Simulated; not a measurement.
Input:

Input:
```yaml
crystal:
  periodic: [false, false, false]
  atoms:
    - {symbol: Ge, position_ang: [0.00178174, -0.00229427, 0.34278814]}
    - {symbol: F, position_ang: [0.71184924, 1.29400621, -0.60448421]}
    - {symbol: F, position_ang: [-0.71818432, -1.28584881, -0.61431806]}
basis:
  gaussian:
    orbitals: def2-TZVP
hamiltonian:
  xc: {name: r2SCAN}
magnetization: {spin_polarized: true, initial_magnetization: 2}
relax: {f_tol: 0.003, max_steps: 100}
```

Problem. What final total energy does it print?

Solution. -2276.64692 Eh (r2SCAN/def2-TZVP). The basis has 110 functions.

This is an excited triplet: at this geometry the singlet lies 3.30 eV lower at RI-MP2/CBS(aug-cc-pVTZ,aug-cc-pVQZ)+[CCSD(T)-MP2]/aug-cc-pVTZ.
